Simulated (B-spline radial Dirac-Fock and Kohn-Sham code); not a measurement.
Electron momentum distribution of Bk⁵⁸⁺: Compton profiles

System: the Bk⁵⁸⁺ ion in the configuration 1s2 2s2 2p6 3s2 3p6 3d10 4s2 4p6 4d3.

Input file task.json (cfg lists n, l and occupation; rrms is the nuclear radius in fm):

```json
{"items": [{
  "Z": 97,
  "q": 58,
  "cfg": [[1, 0, 2], [2, 0, 2], [2, 1, 6], [3, 0, 2], [3, 1, 6], [3, 2, 10], [4, 0, 2], [4, 1, 6], [4, 2, 3]],
  "A": 247,
  "rrms": 5.8153,
  "do": ["scatter"],
  "s": [0.0, 0.05, 0.1, 0.15, 0.2, 0.25, 0.3, 0.35, 0.4, 0.45, 0.5, 0.6, 0.7, 0.8, 0.9, 1.0, 1.1, 1.2, 1.4, 1.6, 1.8, 2.0, 2.5, 3.0, 3.5, 4.0, 5.0, 6.0],
  "pz": [0, 0.1, 0.15, 0.22, 0.32, 0.46, 0.68, 1.0, 1.5, 2.1, 3.1, 4.6, 6.8, 9.9, 15.0, 21.0, 31.0, 46.0, 68.0, 99.0, 150.0],
  "hv_scatter": [5000, 8047.8, 10000, 20000, 30000, 50000, 100000, 200000]
}]}
```

Run with: `python xray_run.py task.json out`

Model: the impulse approximation on relativistic Hartree-Fock (Dirac-Fock) wave functions, averaged over the configuration. Program: a B-spline atomic structure program. pz is in atomic units of momentum; subshell profiles are per electron, for a selection of subshells; open shells are spread over both j values by their weights.

| pz | J total | J 4s1/2 | J 4p1/2 | J 4p3/2 | J 4d5/2 |
| --- | --- | --- | --- | --- | --- |
| 0 | 1.363 | 0.0914 | 0.0580 | 0.0627 | 0.0465 |
| 0.68 | 1.358 | 0.0894 | 0.0580 | 0.0627 | 0.0465 |
| 1 | 1.353 | 0.0871 | 0.0580 | 0.0627 | 0.0465 |
| 1.5 | 1.339 | 0.0819 | 0.0579 | 0.0625 | 0.0465 |
| 2.1 | 1.316 | 0.0738 | 0.0574 | 0.0618 | 0.0465 |
| 3.1 | 1.259 | 0.0575 | 0.0555 | 0.0590 | 0.0463 |
| 4.6 | 1.138 | 0.0342 | 0.0485 | 0.0493 | 0.0449 |
| 6.8 | 0.9216 | 0.0154 | 0.0313 | 0.0283 | 0.0379 |
| 9.9 | 0.6680 | 0.0121 | 0.0112 | 0.00928 | 0.0202 |
| 15 | 0.4352 | 0.00640 | 0.00541 | 0.00632 | 0.00409 |
| 21 | 0.2620 | 0.00153 | 0.00351 | 0.00270 | 0.00293 |
| 31 | 0.1184 | 0.00111 | 0.000515 | 0.000497 | 0.00143 |
| 46 | 0.04529 | 0.000188 | 0.000316 | 0.000374 | 0.000219 |
| 68 | 0.01578 | 4.13e-05 | 0.000147 | 9.99e-05 | 1.63e-05 |
| 99 | 0.005616 | 3.21e-05 | 3.60e-05 | 1.46e-05 | < 1e-6 |
| 150 | 0.001647 | 1.15e-05 | 5.77e-06 | 1.24e-06 | < 1e-6 |

J(0) = 1.363. The 4p3/2 subshell gives the largest part, 18 %.

Mean momentum ⟨p⟩ by subshell (a.u.): 1s1/2 124, 2s1/2 44.0, 2p1/2 56.7, 2p3/2 44.1, 3s1/2 22.0, 3p1/2 26.0, 3p3/2 22.3, 3d3/2 26.6, 3d5/2 25.6, 4s1/2 13.3, 4p1/2 14.9, 4p3/2 13.5, 4d3/2 15.3, 4d5/2 14.9.

Values without a named source are computed, but for edge energies of neutral atoms, which are taken from tables.
